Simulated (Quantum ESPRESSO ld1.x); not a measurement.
Problem. These are the eigenvalues of the occupied orbitals of an atom or ion with whole-number occupations (hartree). Method: Dirac Kohn-Sham, PBEsol, spin-unpolarised, spherical densities, point nucleus; computed with ld1.x of Quantum ESPRESSO 7.5.

orbital  eigenvalue
1s1/2      -5239.40
2s1/2      -1012.31
2p1/2      -978.151
2p3/2      -763.048
3s1/2      -263.387
3p1/2      -247.979
3p3/2      -197.331
3d3/2      -173.991
3d5/2      -164.278
4s1/2      -71.5018
4p1/2      -64.4187
4p3/2      -50.6641
4d3/2      -39.7355
4d5/2      -37.2988
4f5/2      -22.8941
4f7/2      -22.2171
5s1/2      -17.7856
5p1/2      -14.8720
5p3/2      -11.2932
5d3/2      -7.08778
5d5/2      -6.55663
6s1/2      -3.85673
6p1/2      -2.95767
6p3/2      -2.33853
5f5/2      -1.92493
5f7/2      -1.84390

Which element is it, and in what charge state? The configuration may be excited. Open shells, if any, are shared by 2j + 1.

Solution. Z = 100, fermium, charge +4: Fm4+ in [Rn] 5f10. The list shows which subshells hold electrons but not how many an open one holds; the 1s level, -5239.4 hartree, gives Z - s = 102.4 by -(Z - s)^2/2, which with screening and relativity narrows Z to a few neighbours, and the depths of the outer levels then fix element, charge and occupations together.

Timing: the calculation behind this needed 0.92 s of wall time on one thread (processor not recorded).
